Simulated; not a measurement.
Results of a calculation; reference values are marked as such.
All-electron atom: At3+ in [Hg] 6p2 (the NIST ground configuration). Level of theory: scalar-relativistic Kohn-Sham, BLYP, spin-polarised, spherical densities, finite nucleus; open shells are filled with parallel spins first (spin-orbit coupling, left out, can overturn this in heavy ions); Fermi nuclear charge, rms radius 5.5391 fm (a radial shooting solver on a logarithmic mesh with Libxc functionals).

Normalised radial functions P(r) = r R(r), r in bohr:

r	6s up
0.002374	0.0762
0.003776	0.0936
0.006005	0.1024
0.009627	0.0867
0.01531	0.0278
0.02435	-0.0747
0.03873	-0.1547
0.06159	-0.0718
0.09796	0.1687
0.1558	0.1385
0.2478	-0.2682
0.3941	-0.0592
0.6268	0.4682
1.005	-0.1746
1.598	-0.8730
2.542	-0.5290
4.042	-0.0842
6.429	-0.0022
10.22	0.0000

6s up: eigenvalue -47.725 eV, 5 radial nodes at r = 0.0176, 0.0714, 0.184, 0.410, 0.928 bohr, <r> = 1.85 bohr, 90 % of the charge inside 2.64 bohr.

The run behind this took 0.42 s of wall time on one thread (processor not recorded).
